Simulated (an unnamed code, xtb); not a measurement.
C4H3FN2S: which of two isomers lies lower

Structure I is `F/C=C/c1ncns1`, a singlet and structure II is `C=Cc1nc(F)ns1`, a singlet. Both are isolated molecules in the gas phase, relaxed with PBE-D3(BJ)/def2-SVP, each in the lowest conformer that the search found.

Quicker runs give these differences E(II) − E(I): GFN2-xTB −0.077 eV; HF/STO-3G −0.016 eV (at GFN2-xTB geometries); r2SCAN-D4/def2-SVP −0.132 eV (at GFN2-xTB geometries).

Task: Estimate E(II) − E(I) at the level CCSD(T)/def2-SVP + ΔMP2/def2-TZVPP.

Result: Calculated at CCSD(T)/def2-SVP + ΔMP2/def2-TZVPP: E(II) − E(I) = −0.122 eV, so structure II lies lower.

The same difference at several levels:

```
                             level             geometry  E(II) − E(I) (eV)  departure from the last row (eV)  job, with rough time for the two
                          GFN2-xTB             GFN2-xTB              −0.077                            +0.045                      optimisation
                         HF/STO-3G             GFN2-xTB              −0.016                            +0.106              single point, 0.45 s
                r2SCAN-D4/def2-SVP             GFN2-xTB              −0.132                            −0.010               single point, 3.2 s
               PBE-D3(BJ)/def2-SVP  PBE-D3(BJ)/def2-SVP              −0.084                            +0.039                optimisation, 18 s
                       HF/def2-SVP  PBE-D3(BJ)/def2-SVP              −0.201                            −0.079           part of the CCSD(T) run
                      MP2/def2-SVP  PBE-D3(BJ)/def2-SVP              −0.093                            +0.029           part of the CCSD(T) run
                  CCSD(T)/def2-SVP  PBE-D3(BJ)/def2-SVP              −0.127                            −0.005                      single point
CCSD(T)/def2-SVP + ΔMP2/def2-TZVPP  PBE-D3(BJ)/def2-SVP              −0.122                                                  single point, 52 s
```

As drawn, both hold the same kinds of bond in the same numbers.

HF/STO-3G finds them nearly level. The largest departure from CCSD(T)/def2-SVP + ΔMP2/def2-TZVPP is that of HF/STO-3G, 0.106 eV. The last row adds to CCSD(T) the change of the MP2 difference between the two basis sets, here +0.005 eV.

With thermal terms from frequencies at re-optimised GFN2-xTB minima (ideal gas, soft modes damped towards free rotors, one conformer each, 298.15 K, 1 atm): the zero-point term adds −0.001 eV; ΔH is −0.123 and ΔG −0.114 eV.

The correlated steps freeze 12 core orbitals. Codes used: unnamed code, xtb 6.7.1; the last row on 4 threads of Arm Neoverse V2 on a shared host.
